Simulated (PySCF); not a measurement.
A series of related molecules.

All values: B3LYP/def2-SVPD (PySCF) at GFN2-xTB geometries, gas phase, one conformer each. Core orbitals are frozen in the response; Δα² is half the sum of the squared differences of the principal polarisabilities.

Question: Rank by polarisability anisotropy Δα, lowest first.
A. `[CH3:1][S:2][CH2:3][O:4][C:5](=[S:6])[O:7][SiH3:8]` with C1–S2–C3–O4 -69°, S2–C3–O4–C5 180°, C3–O4–C5–S6 -1°, O4–C5–O7–Si8 0°
B. `[SiH3:1][O:2][CH2:3][O:4][C:5](=[S:6])[O:7][SiH3:8]` with Si1–O2–C3–O4 57°, O2–C3–O4–C5 -93°, C3–O4–C5–S6 -12°, O4–C5–O7–Si8 -5°
C. `[CH3:1][O:2][C:3](=[S:4])[O:5][SiH3:6]` with C1–O2–C3–S4 0°, O2–C3–O5–Si6 -179°
D. `[CH3:1][O:2][CH2:3][O:4][C:5](=[S:6])[O:7][SiH3:8]` with C1–O2–C3–O4 -72°, O2–C3–O4–C5 -179°, C3–O4–C5–S6 -1°, O4–C5–O7–Si8 -2°
E. `[CH2:1]=[CH:2][CH2:3][O:4][C:5](=[S:6])[O:7][SiH3:8]` with C1–C2–C3–O4 -133°, C2–C3–O4–C5 -175°, C3–O4–C5–S6 1°, O4–C5–O7–Si8 -1°

Answer: B (3.58 Å³), C (4.66 Å³), D (5.02 Å³), A (5.33 Å³), E (6.09 Å³).

Question: Rank by mean static polarisability, highest first.
A. `COCOC(=S)O[SiH3]`
B. `[SiH3]OCOC(=S)O[SiH3]`
C. `C=CCOC(=S)O[SiH3]`
D. `O(C)C(O[SiH3])=S`
E. `CSCOC(O[SiH3])=S`

Answer: E (17.04 Å³), B (16.03 Å³), C (15.79 Å³), A (14.62 Å³), D (11.91 Å³).

All values together:

```json
{"SMILES": "COC(=S)O[SiH3]", "change": "parent", "formula": "C2H6O2SSi", "μ (D)": "0.93", "HOMO (eV)": "-6.64", "LUMO (eV)": "-1.13", "α (Å³)": "11.91", "Δα (Å³)": "4.66", "electrons": "64", "α per electron (Å³)": "0.186"}
{"SMILES": "C=CCOC(=S)O[SiH3]", "change": "H on C replaced by vinyl", "formula": "C4H8O2SSi", "μ (D)": "3.83", "HOMO (eV)": "-6.32", "LUMO (eV)": "-1.12", "α (Å³)": "15.79", "Δα (Å³)": "6.09", "electrons": "78", "α per electron (Å³)": "0.202"}
{"SMILES": "[SiH3]OCOC(=S)O[SiH3]", "change": "H on C replaced by OSiH3", "formula": "C2H8O3SSi2", "μ (D)": "2.70", "HOMO (eV)": "-6.56", "LUMO (eV)": "-1.43", "α (Å³)": "16.03", "Δα (Å³)": "3.58", "electrons": "88", "α per electron (Å³)": "0.182"}
{"SMILES": "CSCOC(=S)O[SiH3]", "change": "H on C replaced by SCH3", "formula": "C3H8O2S2Si", "μ (D)": "3.54", "HOMO (eV)": "-6.39", "LUMO (eV)": "-1.25", "α (Å³)": "17.04", "Δα (Å³)": "5.33", "electrons": "88", "α per electron (Å³)": "0.194"}
{"SMILES": "COCOC(=S)O[SiH3]", "change": "H on C replaced by OCH3", "formula": "C3H8O3SSi", "μ (D)": "3.79", "HOMO (eV)": "-6.39", "LUMO (eV)": "-1.18", "α (Å³)": "14.62", "Δα (Å³)": "5.02", "electrons": "80", "α per electron (Å³)": "0.183"}
```

Conformers: `[CH3:1][O:2][C:3](=[S:4])[O:5][SiH3:6]` with C1–O2–C3–S4 0°, O2–C3–O5–Si6 -179°; `[CH2:1]=[CH:2][CH2:3][O:4][C:5](=[S:6])[O:7][SiH3:8]` with C1–C2–C3–O4 -133°, C2–C3–O4–C5 -175°, C3–O4–C5–S6 1°, O4–C5–O7–Si8 -1°; `[SiH3:1][O:2][CH2:3][O:4][C:5](=[S:6])[O:7][SiH3:8]` with Si1–O2–C3–O4 57°, O2–C3–O4–C5 -93°, C3–O4–C5–S6 -12°, O4–C5–O7–Si8 -5°; `[CH3:1][S:2][CH2:3][O:4][C:5](=[S:6])[O:7][SiH3:8]` with C1–S2–C3–O4 -69°, S2–C3–O4–C5 180°, C3–O4–C5–S6 -1°, O4–C5–O7–Si8 0°; `[CH3:1][O:2][CH2:3][O:4][C:5](=[S:6])[O:7][SiH3:8]` with C1–O2–C3–O4 -72°, O2–C3–O4–C5 -179°, C3–O4–C5–S6 -1°, O4–C5–O7–Si8 -2°.

Q: Give the shifts from the parent, `COC(=S)O[SiH3]`.

A: 
| SMILES | change in μ (D) | change in HOMO (eV) | change in LUMO (eV) | change in mean α (Å³) |
| --- | --- | --- | --- | --- |
| C=CCOC(=S)O[SiH3] | +2.90 | +0.32 | +0.01 | +3.88 |
| [SiH3]OCOC(=S)O[SiH3] | +1.77 | +0.08 | -0.30 | +4.12 |
| CSCOC(=S)O[SiH3] | +2.61 | +0.25 | -0.12 | +5.13 |
| COCOC(=S)O[SiH3] | +2.86 | +0.25 | -0.05 | +2.71 |

Time and hardware: 5 timed runs behind this (TDDFT B3LYP/def2-SVPD; inputs of 12 to 16 atoms) needed 24 s to 1.7 min of wall time each (median 53 s), on one thread of Arm Neoverse N1 or Arm Neoverse V2. The hosts were shared, so the times are rough.
